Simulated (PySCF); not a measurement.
## Computed vibrations of Sm(CH3)3

Sm(CH3)3 (singlet in the valence; each metal's 4f electrons, 5 of them, lie in its core potential, out of spins and levels). PySCF 2.14.0, RKS PBE0, Sm lcecp-1-SVP with ECP51, C def2-SVP, H def2-SVP; non-relativistic Hamiltonian with scalar-relativistic core potentials where named; density fitting; no spin-orbit coupling. Central differences of gradients.

```xyz
13

Sm    0.0000    0.0000    0.0000
C     2.4389   -0.0182    0.0000
H     2.8632    0.5123   -0.8781
H     2.8632    0.5123    0.8781
H     2.9042   -1.0236    0.0000
C    -1.2037    2.1213    0.0000
H    -1.8753    2.2235   -0.8781
H    -1.8753    2.2235    0.8781
H    -0.5656    3.0270    0.0000
C    -1.2352   -2.1031    0.0000
H    -0.9879   -2.7358   -0.8781
H    -0.9879   -2.7358    0.8781
H    -2.3386   -2.0033    0.0000
```

Run from Python with OMP_NUM_THREADS=2. Where DIIS fails, smearing, a level shift and second-order steps follow.
It took 83 s on 2 threads of Arm Neoverse V2 (shared host).

Task: What are the harmonic wavenumbers and infrared intensities?

Result: Modes are labelled in C3h; negative numbers are unstable modes, those under 60 cm⁻¹ near the noise; a finer grid moves soft modes by up to 10 cm⁻¹.
```tsv
cm⁻¹	km/mol	symmetry
-90	–	a''
-42	–	e''
-42	–	e''
-35	–	a''
99	0.7	e'
99	0.7	e'
316	130.4	a''
320	0.0	e''
320	0.0	e''
335	0.0	a'
382	66.4	e'
382	66.4	e'
414	0.0	a'
489	92.0	e'
489	92.0	e'
1147	18.9	e'
1147	18.9	e'
1151	0.0	a'
1404	4.2	e'
1404	4.2	e'
1404	0.0	a'
1407	3.1	a''
1409	0.0	e''
1409	0.0	e''
2981	12.8	e'
2981	12.8	e'
2982	0.0	a'
3062	0.0	e''
3062	0.0	e''
3063	87.5	a''
3083	0.0	a'
3084	32.8	e'
3084	32.8	e'
```

Task: Is this a minimum?

Result: No: 4 unstable; the lowest moves the atoms so:
```
Sm   0.00  0.00  0.05
C    0.00  0.00 -0.18
H   -0.01  0.23 -0.04
H    0.01 -0.23 -0.04
H    0.00  0.00 -0.44
C    0.00  0.00 -0.18
H   -0.20 -0.12 -0.04
H    0.20  0.12 -0.04
H    0.00  0.00 -0.44
C    0.00  0.00 -0.18
H    0.20 -0.11 -0.04
H   -0.20  0.11 -0.04
H    0.00  0.00 -0.44
```

An lcecp potential fixes the number of 4f electrons, so in runs with it no electron can move into or out of that shell.
